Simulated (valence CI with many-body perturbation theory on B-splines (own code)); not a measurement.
# Basis-set convergence for Db XXXIV

Computed by configuration interaction combined with many-body perturbation theory (CI+MBPT): four valence electrons over a frozen Dirac-Fock core [Xe] 4f14, a basis of 7 s, 7 p, 8 d, 6 f, 4 g, 1 h functions for each j, with the one-electron correlation potential Σ1, the two-electron term Σ2, the three-electron term Σ3, Breit, model QED; selected CI, second order for the rest, scaled by the run's own slope (own B-spline code, finite nucleus).

The last digits are not significant, and no measured levels were compared; by estimate large intervals hold to a few tenths of a per cent, small ones and those within an open d or f shell to about a per cent. Only levels of the ground parity were solved; by the run's estimate the other parity begins above the list, which can be wrong where configurations are misplaced.

The reference run has the lowest level (5d3/2^4) J=0 and an ionisation energy of 1089.87 eV. Its largest variational space holds 17911 state functions.

Levels are named by their leading jj configuration (3d3/2^4 stands for four electrons in 3d with j = 3/2), which in mixed levels can hold well under half, so a name can repeat and another be missing. Letters in brackets count levels of one name in rising energy.

Changed runs:
A. basis 6 s, 6 p, 5 d, 5 f, 1 g
B. basis 5 s, 5 p, 4 d, 4 f

Excitation energies of the reference run in cm⁻¹, and shifts in cm⁻¹:

```
                    Level  Reference      A      B
      (5d3/2^3 5d5/2) J=1     190811   -257   -550
      (5d3/2^3 5d5/2) J=4     221279    -46   +400
      (5d3/2^3 5d5/2) J=2     226756   -121   +482
      (5d3/2^3 5d5/2) J=3     233877    -84   +652
(5d3/2^2 5d5/2^2) J=2 [a]     402383   -316   -277
(5d3/2^2 5d5/2^2) J=0 [a]     402838   -293   -648
(5d3/2^2 5d5/2^2) J=4 [a]     411626   -271   -185
(5d3/2^2 5d5/2^2) J=3 [a]     413875   -315   -132
    (5d3/2^2 5d5/2^2) J=5     425129   -180   +372
    (5d3/2^2 5d5/2^2) J=1     434246   -185   +547
    (5d3/2^2 5d5/2^2) J=6     434278    -93   +696
(5d3/2^2 5d5/2^2) J=3 [b]     441421   -124   +881
   Ionisation energy (eV)    1089.87  -0.07  -0.16
```

Timing: 3 timed runs behind this took 44 to 65 s of wall time each, on one thread of Arm Neoverse V2. The hosts were shared, so the times are rough.
